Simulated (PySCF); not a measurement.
## Partial charges of `C[SiH2]C#C[Si@@H]1OCC[C@H]1Cl`

Compound: C6H11ClOSi2.
Structure used (GFN2-xTB), in Å, numbered top down from 1:
```xyz
21
C6H11ClOSi2 angstrom
C      4.458   -0.656   -0.129
Si     3.356    0.691   -0.885
C      1.661    0.495   -0.155
C      0.562    0.346    0.332
Si    -1.106    0.156    1.105
O     -1.756   -1.311    0.787
C     -2.945   -1.281    0.033
C     -2.968   -0.006   -0.811
C     -2.421    1.104    0.071
Cl    -3.712    1.700    1.164
H      4.481   -0.580    0.955
H      5.481   -0.578   -0.487
H      4.095   -1.649   -0.380
H      3.845    2.031   -0.537
H      3.255    0.534   -2.342
H     -1.166    0.460    2.526
H     -3.797   -1.293    0.721
H     -2.975   -2.183   -0.584
H     -2.288   -0.128   -1.658
H     -3.970    0.201   -1.186
H     -2.099    1.966   -0.508
```

Density: PBE0/pcSseg-1 (PySCF); schemes: Mulliken, IAO, Hirshfeld and ESP-fitted. One conformer (not necessarily the lowest) at the GFN2-xTB geometry, without solvent, vibrations or thermal averaging.

Q: Tabulate the Mulliken, IAO, Hirshfeld and ESP-fitted charges.

A: In e:

```tsv
atom	environment	Mulliken	IAO	Hirshfeld	ESP-fitted
C1	Si-methyl carbon	-0.626	-0.714	-0.206	-0.533
Si2	SiH2 silicon	+0.670	+0.788	+0.373	+0.713
C3	alkyne carbon	-0.290	-0.289	-0.133	-0.327
C4	alkyne carbon	-0.296	-0.344	-0.153	-0.129
Si5	oxygen-bound silicon	+1.023	+1.143	+0.427	+0.632
O6	silyl ether oxygen	-0.616	-0.647	-0.236	-0.389
C7	sp3 carbon bound to oxygen	+0.105	-0.051	+0.004	-0.026
C8	ring CH2 carbon	-0.235	-0.279	-0.082	-0.029
C9	sp3 C–Cl carbon	-0.522	-0.379	-0.084	-0.340
Cl10	alkyl chlorine	-0.128	-0.120	-0.065	-0.132
H11	methyl hydrogen	+0.148	+0.163	+0.048	+0.143
H12	methyl hydrogen	+0.142	+0.159	+0.046	+0.120
H13	methyl hydrogen	+0.148	+0.164	+0.048	+0.142
H14	Si–H hydrogen	-0.081	-0.116	-0.071	-0.146
H15	Si–H hydrogen	-0.082	-0.116	-0.071	-0.140
H16	Si–H hydrogen	-0.076	-0.122	-0.065	-0.076
H17	methylene hydrogen	+0.119	+0.137	+0.033	+0.091
H18	methylene hydrogen	+0.127	+0.150	+0.048	+0.091
H19	methylene hydrogen	+0.143	+0.149	+0.049	+0.087
H20	methylene hydrogen	+0.146	+0.157	+0.046	+0.070
H21	methine hydrogen	+0.181	+0.170	+0.043	+0.178
```

Mean size of the charges over all atoms: IAO 0.303 e, Mulliken 0.281 e, ESP-fitted 0.216 e, Hirshfeld 0.111 e. Each set sums to the total charge, 0, to within 0.001 e. The Hirshfeld scheme divides the density at each point in proportion to the densities of the neutral, spherically averaged free atoms. The ESP scheme is a least-squares fit of atom-centred charges to the potential on four shells outside the van der Waals surface, with the total charge fixed.

Lowest charge. The schemes don't all agree: Mulliken C1 (-0.626); IAO C1 (-0.714); Hirshfeld O6 (-0.236); ESP-fitted C1 (-0.533).

Highest charge. The schemes don't all agree: Mulliken Si5 (+1.023); IAO Si5 (+1.143); Hirshfeld Si5 (+0.427); ESP-fitted Si2 (+0.713).

Q: How many electrons does the Mulliken scheme count on C3?

A: Z − q = 6 − (-0.290) = 6.290.

Q: How closely do the schemes follow one another over all atoms?

A: Correlation coefficient and root-mean-square difference: Mulliken with IAO 0.99, 0.066 e; IAO with Hirshfeld 0.98, 0.259 e; Mulliken with Hirshfeld 0.96, 0.231 e; IAO with ESP-fitted 0.96, 0.155 e; Mulliken with ESP-fitted 0.96, 0.130 e; Hirshfeld with ESP-fitted 0.96, 0.148 e.

Q: Sum the charges by element, for elements with more than one atom.

A: 
```tsv
element	atoms	Mulliken	IAO	Hirshfeld	ESP-fitted
C	6	-1.864	-2.057	-0.654	-1.384
Si	2	+1.693	+1.931	+0.800	+1.345
H	11	+0.915	+0.894	+0.155	+0.560
```

Time and hardware: the PBE0/pcSseg-1 NMR shielding run behind this (21 atoms in its input) needed 65 s on one thread of Intel Xeon Platinum 8488C, with a peak memory of 1.1 GiB. The host was shared, so the time is rough.
